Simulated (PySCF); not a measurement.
Several structures and their simulated spectra, in scrambled order.

A. SMILES C\N=C/C=C\C=C/C
B. SMILES O[C@@H]1[C@H]2CCC[C@@]12F
C. SMILES COCCC(F)(F)F
D. SMILES C1[C@@H](C)[C@]1(C)C(=O)F

Spectrum 1. $^{1}$H NMR (400 MHz, computed): δ 1.74 (m, 1H), 1.60 (m, 1H), 1.37 (s, 3H), 1.26 (d, 3H), 0.45 (m, 1H). $^{13}$C{$^{1}$H} NMR (computed): δ 174.8 (C), 27.4 (CH2), 25.8 (CH), 23.2 (C), 16.5 (CH3), 16.2 (CH3).

Spectrum 2. $^{1}$H NMR (400 MHz, computed): δ 3.64 (t, J = 7.7 Hz, 2H), 3.60 (s, 3H), 2.44 (qt, J = 9.1, 7.7 Hz, 2H). $^{13}$C{$^{1}$H} NMR (computed): δ 134.8 (C, q, J = 342.1 Hz), 71.0 (CH2, q, J = 2.8 Hz), 61.8 (CH3), 39.4 (CH2, q, J = 27.4 Hz).

Spectrum 3. $^{1}$H NMR (400 MHz, computed): δ 3.13 (m, 1H), 2.40 (m, 1H), 2.14 (m, 1H), 2.10 (m, 1H), 1.72 (m, 1H), 1.69 (m, 1H), 1.12 (m, 1H), 1.01 (m, 1H), 0.96 (br s, 1H). $^{13}$C{$^{1}$H} NMR (computed): δ 91.7 (C), 59.3 (CH), 34.1 (CH2), 31.4 (CH), 29.4 (CH2), 24.6 (CH2).

Spectrum 4. $^{1}$H NMR (400 MHz, computed): δ 8.77 (d, 1H), 7.18 (m, 1H), 6.98 (m, 1H), 6.15 (m, 1H), 6.05 (m, 1H), 3.65 (s, 3H), 2.03 (d, 3H). $^{13}$C{$^{1}$H} NMR (computed): δ 162.7 (CH), 143.1 (CH), 136.7 (CH), 129.4 (CH), 120.3 (CH), 39.2 (CH3), 16.7 (CH3).

[PySCF 2.14.0 with density-fitted response routines: shielding tensors at PBE0/pcSseg-1 (GIAO); GFN2-xTB structure; spin–spin couplings from B3LYP/pcJ-1 (spin–dipole term left out of most H,H and C,H couplings); one conformer; relativity neglected; fast rotation and ring inversion assumed for equivalent nuclei; no solvent model]

Chemical shifts δ = σref − σ; TMS for $^{1}$H (σ = 31.72 ppm), $^{13}$C (σ = 186.93 ppm), all at this level. Multiplet labels drop J under 1 Hz and among equivalent protons, and merge close values. Unscaled 3J(H,H) run several per cent high. Splittings of carbon signals by F and P are missing where no couplings were computed. Where no couplings were computed, multiplicities follow the n + 1 count of equivalent neighbours, and m marks all less simple cases (inequivalent or close neighbours, rings, F or P nearby). One-bond C–F couplings are unscaled and too large by tens of Hz. Shifts are as computed. Against solution values, carbons near 30 ppm lie about +3 ppm off and those near 130 ppm about +5 ppm. Of 1211 compounds with measured shifts, 218 miss one by over three times the rms of a fit or turn the order of signals round; such compounds aren't used in these exercises. Across acyclic CH2–CH2 and CH–CH2 bonds, 3J(H,H) assumes equally populated rotamers. OH and NH positions are gas-phase values without hydrogen bonding to other molecules.

Question: Which spectrum belongs to which compound?

Answer: 1–D, 2–C, 3–B, 4–A.

- Spectrum 1 (D): 6 $^{13}$C signals; δC 27.4 is a three-membered-ring carbon; δC 25.8 is a three-membered-ring carbon.
- Spectrum 2 (C): 4 $^{13}$C signals; δC 134.8 is a CF3 carbon; δC 71.0 is an sp3 CH2 bonded to O.
- Spectrum 3 (B): 6 $^{13}$C signals; δC 91.7 is a three-membered-ring carbon; δC 59.3 is a three-membered-ring carbon.
- Spectrum 4 (A): 7 $^{13}$C signals; δC 143.1 is an alkene CH; δC 136.7 is an alkene CH.

Wall-clock times: B3LYP/pcJ-1 indirect spin-spin coupling (15 atoms), 70 s; PBE0/pcSseg-1 NMR shielding (4 runs, 15 to 19 atoms), 21 s to 1.9 min each. They ran on one thread (processor not recorded). Each time covers all that its run computed.
